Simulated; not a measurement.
An input meant for (CdS)6 prism (Cd₆S₆) (charge 0, singlet).

```yaml
crystal:
  periodic: [false, false, false]
  atoms:
    - {symbol: Cd, position_ang: [1.129057, -0.835643, -1.951403]}
    - {symbol: S, position_ang: [-0.464754, -2.653214, -1.462913]}
    - {symbol: Cd, position_ang: [-2.080851, -1.148136, -0.365015]}
    - {symbol: S, position_ang: [-2.818801, 1.194916, -0.145077]}
    - {symbol: Cd, position_ang: [-0.671045, 2.107349, -0.943437]}
    - {symbol: S, position_ang: [1.378521, 1.603297, -2.219204]}
    - {symbol: Cd, position_ang: [2.080937, 1.148006, 0.365084]}
    - {symbol: S, position_ang: [2.818887, -1.194933, 0.144973]}
    - {symbol: Cd, position_ang: [0.671191, -2.107187, 0.943511]}
    - {symbol: S, position_ang: [-1.378474, -1.603291, 2.219201]}
    - {symbol: Cd, position_ang: [-1.129484, 0.835790, 1.951329]}
    - {symbol: S, position_ang: [0.464825, 2.653065, 1.462950]}
basis:
  gaussian: {orbitals: def2-mTZVPP}
magnetization: {spin_polarized: true, initial_magnetization: 3}
hamiltonian: {xc: {name: B97}}
scf: {omitted_lower_state_checks: [starts]}
output: {forces: true}
```

```sh
$ dft run in.yaml --threads 2 --pin off --events-out ev --progress --plain --max-ram 32768MiB --backend cuda --devices 0, --max-vram 18GiB
```

Question: Predict how the program answers.

Answer: The program refused the input. The number of unpaired electrons doesn't fit the electron count.
```
Error: a molecule whose nuclei and cores have a total charge of 216 cannot have a net charge of 0 together with 3 unpaired electrons
```

The run behind this (12 atoms in its input) lasted 0.05 s of wall time on one NVIDIA H100 GPU, with 2 threads of AMD EPYC 7R13. The host and GPU were shared, so the time is rough. The program was a development build.
